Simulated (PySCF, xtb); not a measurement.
C₈H₁₈Te, SMILES C(C)(C)(C)[Te]C(C)(C)C.

Harmonic wavenumbers (cm⁻¹) from GFN2-xTB in xtb at its own minimum, in rising order: 51, 68, 111, 207, 216, 218, 228, 234, 243, 262, 264, 274, 274, 281, 282, 382, 390, 390, 397, 510, 519, 859, 863, 963, 965, 966, 966, 968, 970, 1031, 1032, 1033, 1034, 1172, 1181, 1229, 1234, 1240, 1240, 1404, 1408, 1408, 1411, 1427, 1431, 1485, 1486, 1488, 1490, 1492, 1495, 1502, 1504, 1504, 1510, 1512, 1513, 2982, 2982, 2986, 2986, 2994, 2996, 3014, 3014, 3018, 3018, 3021, 3022, 3024, 3025, 3029, 3032, 3042, 3043.

Problem. What does B3LYP-D3(BJ)/def2-SVP (PySCF) give at its own minimum? (Estimate from the structure and the level; the computed values follow.)

Solution. 57, 67, 116, 216, 229, 236, 246, 253, 254, 265, 279, 297, 301, 305, 308, 384, 391, 392, 405, 501, 503, 814, 815, 943, 943, 947, 948, 960, 961, 1028, 1034, 1035, 1036, 1160, 1173, 1233, 1239, 1241, 1244, 1383, 1386, 1386, 1387, 1407, 1412, 1446, 1447, 1456, 1457, 1459, 1460, 1468, 1472, 1474, 1477, 1488, 1488, 3002, 3002, 3005, 3006, 3010, 3012, 3084, 3085, 3093, 3093, 3099, 3101, 3118, 3118, 3132, 3134, 3141, 3142. Paired by order, the mean absolute difference is 29 cm⁻¹ and the zero-point energies are 150.7 and 151.7 kcal/mol.
